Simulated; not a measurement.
The gradient vanishes at this geometry of GeH3(NH2) (point group Cs).

```xyz
7

Ge    -0.0206     0.0000    -0.7192
N      0.0074     0.0000     1.1130
H     -0.8246     0.0000     1.6865
H      0.8734     0.0000     1.6329
H      1.4602     0.0000    -1.1626
H     -0.7479     1.2561    -1.2752
H     -0.7479    -1.2561    -1.2752
```
Charge 0, spin multiplicity 1.

Q: A frequency calculation with PBE/def2-TZVP, restricted follows. What does it show?

A: First-order saddle, 464i cm⁻¹. Vibrational wavenumbers (cm⁻¹): 464i, 87, 539, 620, 690, 820, 830, 839, 880, 1510, 2042, 2056, 2102, 3546, 3659. The lowest imaginary mode moves mainly H4, H3. Stepping along it and relaxing lowers the energy by 2.25 kcal/mol: the bonds are kept, in a shape that is tetrahedral (that point against this one: sorted bond angles differing by up to 12°; H–Ge–N–H torsions 60/61/179° against 0/60/120/180°), and the point group is then Cs (minimum).
